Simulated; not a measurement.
The numbers below are computed, except where a source is named.
All-electron atom: Si2+ in [He] 2s2 2p5.75 3s2 4s0.25 (fractional occupations, a model configuration). Level of theory: non-relativistic Kohn-Sham, PBE, spin-polarised, spherical densities, point nucleus; open shells are filled with parallel spins first (a radial shooting solver on a logarithmic mesh with Libxc functionals).

Normalised radial functions P(r) = r R(r), r in bohr:

```
   r/bohr * 2s up, o 2p down, + 4s up (the largest magnitude, 1.38, reaches the edge; | marks zero, & curves that meet)
 0.005316                             &  *
 0.006922                             o+ *
 0.009014                             o+  *
  0.01174                             o+   *
  0.01528                             o+     *
   0.0199                             |&      *
  0.02591                             |&       *
  0.03374                             | &        *
  0.04394                             | &         *
  0.05721                             | + o        *
   0.0745                             | +   o     *
    0.097                             |+      o*
   0.1253                             |+   *      o
   0.1632                           * +               o
   0.2125                   *       + |                   o
   0.2766          *               +  |                       o
   0.3602    *                    +   |                         o
   0.4691  *                       +  |                        o
   0.6108     *                      +|                    o
   0.7953            *                | +             o
    1.036                   *         |    +    o
    1.348                         *   |    o+
    1.756                            *| o  +
    2.286                             &
    2.953                       +     &
    3.846                   +         &
    5.008                   +         &
    6.521                       +     &
    8.491                           + &
    11.06                             &
     14.4                             &
```

2s up: eigenvalue -167.07 eV, 1 radial node at r = 0.153 bohr, <r> = 0.565 bohr, 90 % of the charge inside 0.888 bohr. 2p down: eigenvalue -123.35 eV, 0 radial nodes, <r> = 0.531 bohr, 90 % of the charge inside 0.890 bohr. 4s up: eigenvalue -10.825 eV, 3 radial nodes at r = 0.149, 0.687, 2.26 bohr, <r> = 4.56 bohr, 90 % of the charge inside 6.54 bohr.

The run behind this took 0.09 s on one thread of Arm Neoverse V2. The host was shared with other jobs.
